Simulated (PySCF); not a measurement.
One of the candidates below gave these computed data.

All candidates are C7H8F4O.

- Dipole: 2.64 D [PBE0/pcSseg-1]
- NMR, other nuclei: isotropic shieldings of nuclei other than C and H, by class: 214 (1 O), 268 (3 F), 376 (1 F) ppm [GIAO PBE0/pcSseg-1]
- Rotational structure: rotational constants A, B, C: 1.576, 0.742, 0.698 GHz [GFN2-xTB]
- 13C NMR: chemical shifts (computed TMS as zero) by class: 160.6 (1 C), 133.5 (1 C), 97.3 (1 C), 91.1 (1 C), 67.9 (1 C), 32.3 (1 C), 22.4 (1 C) ppm [GIAO PBE0/pcSseg-1]
- 1H NMR: chemical shifts (computed TMS as zero) by class: 4.75 (1 H), 4.63 (1 H), 3.98 (1 H), 2.83 (1 H), 2.69 (1 H), 1.89 (3 H) ppm [GIAO PBE0/pcSseg-1]

The electronic properties come from PySCF, for the isolated species, density fitting. Levels stand in brackets. One conformer (not necessarily the lowest) at the GFN2-xTB geometry, without solvent, vibrations or thermal averaging. NMR values are class means; diastereotopic atoms form classes of their own.

Problem. Which candidate is it?
A. `O=C(F)C1(C(F)(F)F)CCCC1`
B. `CC/C(=C(/C)C(=O)F)C(F)(F)F`
C. `C[C@@H]1[C@@H](C(=O)F)C[C@@H]1C(F)(F)F`
D. `CC1=CC[C@@](F)(C(F)(F)F)CO1`
E. `CC(C)/C=C(/C(=O)F)C(F)(F)F`

Solution. D. It is `CC1=CC[C@@](F)(C(F)(F)F)CO1`. Numbering: `[CH3:1][C:2]1=[CH:3][CH2:4][C@@:5]([F:6])([C:7]([F:8])([F:9])[F:10])[CH2:11][O:12]1`. Its formula, C7H8F4O, gives 2 degrees of unsaturation: 1 ring and 1 π bond in the structure found. 7 carbons fall into 7 classes; from least to most shielded: vinylic carbon bearing oxygen [C2] (160.6 ppm), CF3 carbon [C7] (133.5 ppm), alkene CH carbon [C3] (97.3 ppm), sp3 C–F carbon [C5] (91.1 ppm), ring sp3 carbon bound to oxygen [C11] (67.9 ppm), allylic carbon [C4] (32.3 ppm), allylic carbon [C1] (22.4 ppm). Hydrogen classes from least to most shielded: 1 H on an sp3 carbon bound to oxygen, C11 (4.75 ppm), 1 H on an alkene CH carbon, C3 (4.63 ppm), 1 H on an sp3 carbon bound to oxygen, C11 (3.98 ppm), 1 H on an allylic carbon, C4 (2.83 ppm), 1 H on an allylic carbon, C4 (2.69 ppm), 3 H on an allylic carbon, C1 (1.89 ppm). The other shieldings belong to: 214 ppm, cyclic ether oxygen [O12]; 268 ppm, fluorine of a CF3 group [F8/F9/F10]; 376 ppm, alkyl fluorine [F6]. The optimised geometry has point group C1 and is an asymmetric top.

The others, at the same levels:
- `O=C(F)C1(C(F)(F)F)CCCC1` fails: it has 5 carbon classes against 7; its computed 13C shifts are 169.6 (1 C), 135.6 (1 C), 58.8 (1 C), 37.0 (2 C), 31.7 (2 C) ppm, 1H shifts are 2.31 (2 H), 2.23 (2 H), 1.94 (2 H), 1.93 (2 H) ppm and rotational constant A is 1.162 GHz (against 1.576 GHz).
- `C[C@@H]1[C@@H](C(=O)F)C[C@@H]1C(F)(F)F` fails: its computed 13C shifts are 175.0 (1 C), 137.4 (1 C), 42.4 (1 C), 40.0 (1 C), 39.1 (1 C), 21.2 (1 C), 18.8 (1 C) ppm, 1H shifts are 2.87 (1 H), 2.83 (1 H), 2.70 (1 H), 2.70 (1 H), 2.22 (1 H), 1.52 (3 H) ppm and rotational constant A is 1.943 GHz (against 1.576 GHz).
- `CC(C)/C=C(/C(=O)F)C(F)(F)F` fails: it has 6 carbon classes against 7; its computed 13C shifts are 175.6 (1 C), 159.8 (1 C), 131.9 (1 C), 122.3 (1 C), 32.6 (1 C), 23.9 (2 C) ppm, 1H shifts are 7.53 (1 H), 3.56 (1 H), 1.16 (6 H) ppm and rotational constant A is 1.140 GHz (against 1.576 GHz).
- `CC/C(=C(/C)C(=O)F)C(F)(F)F` fails: its computed 13C shifts are 165.6 (1 C), 165.2 (1 C), 135.1 (1 C), 133.0 (1 C), 27.7 (1 C), 20.0 (1 C), 16.3 (1 C) ppm, 1H shifts are 3.09 (2 H), 2.36 (3 H), 1.22 (3 H) ppm and rotational constant A is 1.355 GHz (against 1.576 GHz).

Each candidate is one conformer, not necessarily the lowest. The conformers computed, where there is a choice (atom-mapped SMILES and torsion angles):
- `[CH3:1][C@@H:2]1[C@@H:3]([C:4](=[O:5])[F:6])[CH2:7][C@@H:8]1[C:9]([F:10])([F:11])[F:12]`: C2–C3–C4–O5 91°, C7–C8–C9–F10 -47°
- `[CH3:1][CH:2]([CH3:3])/[CH:4]=[C:5](/[C:6](=[O:7])[F:8])[C:9]([F:10])([F:11])[F:12]`: C1–C2–C4–C5 -125°, C4–C5–C6–O7 -178°, C4–C5–C9–F10 119°
- `[CH3:1][CH2:2]/[C:3](=[C:4](/[CH3:5])[C:6](=[O:7])[F:8])[C:9]([F:10])([F:11])[F:12]`: C1–C2–C3–C4 -92°, C3–C4–C6–O7 16°, C2–C3–C9–F10 5°

The conformers of `CC1=CC[C@@](F)(C(F)(F)F)CO1` and `O=C(F)C1(C(F)(F)F)CCCC1` aren't listed.

Run times: 5 timed runs behind this (PBE0/pcSseg-1 NMR shielding; inputs of 20 atoms) needed 69 s to 2.9 min of wall time each (median 2.2 min), on one thread of Arm Neoverse V1 (where recorded). Some hosts were shared with other jobs.
